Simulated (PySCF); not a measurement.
## Adding and removing an electron: AtCl

PBE; At def2-SVP with ECP60, Cl def2-SVP; scalar-relativistic core potentials (PySCF 2.14). Neutral (UKS): singlet (closed shell), Re = 2.486 Å, ωe = 335 cm⁻¹, De = 2.41 eV, HOMO -6.28 eV, LUMO -4.66 eV.

AtCl⁺ (UKS): doublet (π ↑), Re = 2.411 Å, ωe = 371 cm⁻¹. The energies at the minima are -722.36619 hartree for AtCl and -722.01201 for AtCl⁺.

Task: Work out the adiabatic ionisation energy, without and with harmonic zero-point energies (1 hartree = 27.2114 eV, 1 eV = 8065.5 cm⁻¹), and the change of the bond length.

Result: At PBE: 0.35418 hartree = 9.638 eV between the minima; the zero-point term (371.0 − 335.0)/2 cm⁻¹ = +0.002 eV makes it 9.640 eV. Re changes by -7.5 pm against the neutral. Minus the HOMO energy is 6.28 eV, -3.36 eV from the value between the minima; self-interaction puts the Kohn–Sham level too high, less so with exact exchange. The electron leaves a π orbital, and the shorter bond of the ion fits an antibonding orbital, or a change in how ionic the bond is.

Spin–orbit coupling is left out, which matters for elements this heavy, above all for dissociation energies. Counting both spins, an empty level lies below a filled one in some of these solutions, because spin and occupation are held. States were picked by a PBE0 search and need not be the measured ground states.
